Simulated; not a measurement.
C2H3NSi, SMILES `[C-]#[N+][C][SiH3]` (excited singlet) (charge 0, multiplicity 1). This singlet is an excited state, 0.57 eV above the relaxed triplet at the level B3LYP/cc-pVTZ // PBE0-D3(BJ)/def2-TZVP.

Cartesian coordinates (Å):
```xyz
7

C      2.8555    -0.0316    -0.2199
N      1.7338    -0.3567     0.0729
C      0.5811    -0.7926     0.4345
Si    -0.9785     0.1604    -0.0161
H     -1.6086     0.4345     1.2993
H     -1.7824    -0.8294    -0.7754
H     -0.8010     1.4155    -0.7954
```
Charge 0, multiplicity 1.

Frozen-core energies in 6-31g from the program at a geometry from PBE0-D3(BJ)/def2-TZVP; the HF reference has <S^2> = 0.00 (restricted, and unstable towards unrestricted orbitals) and the T1 diagnostic is 0.020.

```csv
level,energy (Ha)
HF,-420.56806
MP2,-420.87181
CCSD,-420.90824
CCSD(T),-420.92248
```

Q: Estimate the energies of CCSDT and CCSDT(Q), and give each level's difference from CCSDT(Q).

A: 
| level | energy (Ha) | difference from CCSDT(Q) (mHa) |
|---|---|---|
| MP2 | -420.87181 | 53.34 |
| CCSD | -420.90824 | 16.91 |
| CCSD(T) | -420.92248 | 2.67 |
| CCSDT | -420.92387 | 1.28 |
| CCSDT(Q) | -420.92515 | 0.00 |
